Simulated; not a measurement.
Computed with an electronic-structure code on PBE0-D4/def2-TZVP structures; ΔE is electronic, products minus reactants. CCSD(T)/CBS is the MP2 limit (def2-TZVPP, def2-QZVPP) plus CCSD(T) − MP2 in def2-TZVPP, frozen cores. This one scheme is used for every species. DFT in def2-TZVPP. Each species was taken in one conformer, which may not be the lowest.

Reaction (cleavage of the Si–B bond): `B[SiH2][SiH](C)F` + H–F → `C[SiH](F)[SiH2]F` + BH₃

```tsv
level	ΔE (kJ/mol)
BLYP-D4	-121.6
HF/CBS(def2)	-163.4
```

What does CCSD(T)/CBS give? (Estimate.)

Computed: -121.8 kJ/mol. The listed levels differ from it by 0.2, -41.6 kJ/mol.

What do rigid-rotor, harmonic-oscillator terms from PBE0-D4/def2-TZVP frequencies (298.15 K, 1 bar) make of the CCSD(T)/CBS value? (Best estimate.)

The program gave: ΔZPE = -0.5 kJ/mol, ΔH = -124.1 kJ/mol, ΔS = -5 J/(mol·K), ΔG = -122.7 kJ/mol. Modes under 50 cm⁻¹ make the entropy rough.

Largest T1 diagnostic among the species: 0.013.

From BLYP to BHLYP (50 % exact exchange), in def2-TZVPP and without D4, ΔE moves by −14.3 kJ/mol. At CCSD(T), def2-SVP lies +8.3 kJ/mol from the extrapolated value and def2-TZVPP +0.4 kJ/mol.

CCSD(T)/CBS has its own doubt, a few kJ/mol and more with outer-core shells, so smaller differences from it don't rank the levels.

Wall-clock times of runs on species here (2 to 13 atoms): BLYP-D4/def2-TZVPP single point (4 runs), 0.15 to 2.3 s each; CCSD(T)/def2-TZVPP single point (4 runs), 0.25 s to 2.8 min each. They ran on 2 to 4 threads of AMD EPYC 7B13 or Arm Neoverse V1 (where recorded). Some hosts were shared, and the program was a development build.
